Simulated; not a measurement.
Bond stretch in BrLi, triplet (an excited spin state: the ground state is a singlet).

Calculation: the program with full CI/cc-pVDZ, cores with 3d frozen.

The batch members p0 to p1 hold the bond at 1.78, 1.93 Å.

Input:

Input:
```yaml
# input.yaml
basis:
  gaussian: { orbitals: cc-pvdz }
correlation:
  method: fci
  electrons: outside_noble_gas
scf:
  omitted_lower_state_checks: [cluster_reference, increment]
batch:
  members: [p0.yaml, p1.yaml]
  threads_per_member: 8

# p1.yaml, one of the 2 members of this batch
crystal:
  periodic: [false, false, false]
  atoms:
    - { symbol: Br, position_ang: [0.0, 0.0, 0.0] }
    - { symbol: Li, position_ang: [0.0, 0.0, 1.93] }
total_charge: 0
magnetization:
  spin_polarized: false
  initial_magnetization: 2
```

Lines of the output on each member:

```
Member 0: Total energy: -70200.33394437 eV, -2579.8146889603 hartree
Member 0: Checks for a lower state left out: cluster_reference, increment
Member 1: Total energy: -70201.43801643 eV, -2579.8552628601 hartree
Member 1: Checks for a lower state left out: cluster_reference, increment
```
